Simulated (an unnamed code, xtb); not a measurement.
System: BeF2, net charge 0, singlet state. SMILES: [F][Be][F]

Atoms: Be1, F2, F3. Bonds: Be1-F2, Be1-F3.

Optimised bond lengths (Å) and angles (degrees) at several levels: GFN-FF with xtb; GFN2-xTB with xtb; PBE/def2-TZVP with the unnamed code; PBE0/def2-TZVP with the unnamed code; wB97X-V/def2-TZVP with the unnamed code.

```json
[
 {"coordinate": "Be1-F2", "GFN-FF": "1.484", "GFN2-xTB": "___", "PBE/def2-TZVP": "1.391", "PBE0/def2-TZVP": "1.378", "wB97X-V/def2-TZVP": "1.385"},
 {"coordinate": "F2-Be1-F3", "GFN-FF": "180.0", "GFN2-xTB": "___", "PBE/def2-TZVP": "180.0", "PBE0/def2-TZVP": "180.0", "wB97X-V/def2-TZVP": "180.0"}
]
```

**Question.** Fill in the missing entries.

**Answer.** 
- Be1-F2, GFN2-xTB: 1.370
- F2-Be1-F3, GFN2-xTB: 179.8 (linear within the optimisation tolerance: this run started slightly bent, the others exactly linear)
